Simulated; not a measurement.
Values are calculated unless marked as measured or tabulated.
Pd XXXVIII, configuration [He] 2s2 2p4.5 3p0.5 (fractional occupations, a model configuration).

Level of theory: scalar-relativistic Kohn-Sham, BLYP, spin-polarised, spherical densities, point nucleus; open shells are filled with parallel spins first (spin-orbit coupling, left out, can overturn this in heavy ions) (a radial shooting solver on a logarithmic mesh with Libxc functionals).

Energy parts (eV):
total: -100336.711
kinetic: 105056.292
electron-nucleus: -213507.332
Hartree: 9993.475
exchange-correlation: -1879.147

Orbitals (lengths in bohr, moments of r in powers of bohr; r(90%) holds 90 % of the orbital's charge):
\begin{tabular}{lrrrr}
orbital & occ. & eigenvalue (eV) & r(90%) & <r> \\ \hline
1s up & 1 & -26710.21 & 0.0570 & 0.03181 \\
1s down & 1 & -26695.66 & 0.0570 & 0.03179 \\
2s up & 1 & -5816.542 & 0.206 & 0.1341 \\
2s down & 1 & -5793.942 & 0.206 & 0.1343 \\
2p up & 3 & -5501.119 & 0.188 & 0.1161 \\
2p down & 1.5 & -5473.946 & 0.188 & 0.1163 \\
3p up & 0.5 & -2302.917 & 0.452 & 0.3062 \\
3p down & 0 & -2290.094 & 0.454 & 0.3073 \\
\end{tabular}

The highest occupied level is 3p up at -2302.9 eV. The density falls to 0.001 e/bohr^3 at r = 0.75 bohr.

The calculation behind this took 0.09 s on one thread (processor not recorded).
